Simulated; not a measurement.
Program: an electronic-structure code.

input.yaml

```yaml
crystal:
  periodic: [false, false, false]
  atoms:
    - { symbol: Ge, position_ang: [-0.018799, -0.032419, -0.01932] }
    - { symbol: O, position_ang: [0.038702, -0.088361, 1.751312] }
    - { symbol: H, position_ang: [-0.863469, -0.131707, 2.126112] }
    - { symbol: Cl, position_ang: [2.023172, 0.009202, -0.660773] }
    - { symbol: Cl, position_ang: [-1.059892, 1.725074, -0.715154] }
    - { symbol: Cl, position_ang: [-1.026914, -1.763189, -0.822978] }
magnetization:
  spin_polarized: true
  initial_magnetization: 1
basis:
  gaussian: { orbitals: def2-SVP }
hamiltonian:
  xc: pbe
md:
  timestep: 0.5
  n_steps: 25
  ensemble: nvt_nose_hoover
  temperature: 200.0
  initial_velocities: maxwell_boltzmann
  seed: 820975
  nose_hoover: { tau: 20.0, chain_length: 1 }
```

Launched with:

```bash
$ dft run input.yaml --threads 2 --pin off --max-ram 3072MiB --backend cpu --events-out ev --progress --plain --runs-dir out
```

Does this input run?

The program refused the input.

```
Error: a molecule whose nuclei and cores have a total charge of 92 cannot have a net charge of 0 together with 1 unpaired electrons
```

Time and hardware: the PBE/def2-SVP dynamics run behind this (6 atoms in its input) lasted 0.03 s of wall time on 2 threads of Arm Neoverse V1. The host was shared with other jobs. The program was a development build.
